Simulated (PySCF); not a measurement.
## Electronic structure of Rn⁴⁹⁺ (radon, charge +49) at the UHF level

Configuration: [Kr] 4d1, 2D determinant. Calculation: PySCF 2.14, in an uncontracted even-tempered set (17 s from 6.1 bohr⁻², ratio 2.5; 11 p from 8 bohr⁻², ratio 2.5; 8 d from 8 bohr⁻², ratio 2.5; 4 f from 32 bohr⁻², ratio 2.7; 3 g from 49 bohr⁻², ratio 2.7); no relativity, point nucleus.

```
Total energy                                                  : -20151.205012 hartree
One-electron energy                                           : -23898.7132 hartree
Hartree (Coulomb) energy                                      : 4035.6323 hartree
Exchange energy                                               : -288.1241 hartree
Kinetic energy                                                : 20155.20749 hartree
⟨S²⟩                                                          : 0.7505
⟨L²⟩                                                          : 6.004
Sum of ⟨r⟩                                                    : 6.646 bohr
Sum of ⟨r²⟩                                                   : 1.875 bohr²
Traceless quadrupole moment −½Σ⟨3z² − r²⟩ along its main axis : 0.0355 e·bohr²
Density at the nucleus (Gaussians lack the cusp)              : 452000 bohr⁻³
Spin density at the nucleus                                   : -0.226 bohr⁻³
```

```csv
shell,electrons,mean orbital energy (hartree),spread (hartree),"rms radius, mean of both spins (bohr)"
1s α,1,-3322.69842,0,0.0203
1s β,1,-3322.69420,0,0.0203
2s α,1,-648.93145,0,0.0798
2s β,1,-648.81696,0,0.0798
2p α,3,-628.86150,0.02510,0.0685
2p β,3,-628.74751,0.11020,0.0685
3s α,1,-226.23060,0,0.193
3s β,1,-226.16839,0,0.193
3p α,3,-216.82364,0.10504,0.185
3p β,3,-216.76351,0.17268,0.185
3d α,5,-199.73547,0.27161,0.161
3d β,5,-199.62817,0.19501,0.161
4s α,1,-108.58536,0,0.384
4s β,1,-108.34913,0,0.384
4p α,3,-104.10561,0.14720,0.380
4p β,3,-103.80749,0.23181,0.380
4d α,1,-97.07635,0,0.363
```

A non-relativistic calculation at this Z misses sizeable relativistic shifts. Spin-orbit coupling, absent here, splits the open shell strongly.

Spin-orbit constants ζ (cm⁻¹) from the X2C one-electron operator on these orbitals (non-relativistic here): bare nucleus, nucleus screened by l(l+1)(2l+1)/3 electrons, and screened by the Breit-Pauli mean field of the electrons.

```tsv
shell	bare	screened nucleus	mean field
2p	8956000	8747000	8638000
3p	1992000	1946000	1917000
3d	447300	395300	388500
4p	641000	626100	617000
4d	139700	123400	121400
```

To first order the Landé constant is A = 121400 cm⁻¹, so the lowest level has J = 3/2 and lies 22.6 eV below the centre of the term. First order in ζ underestimates the shift of the j = l − 1/2 level at high Z.
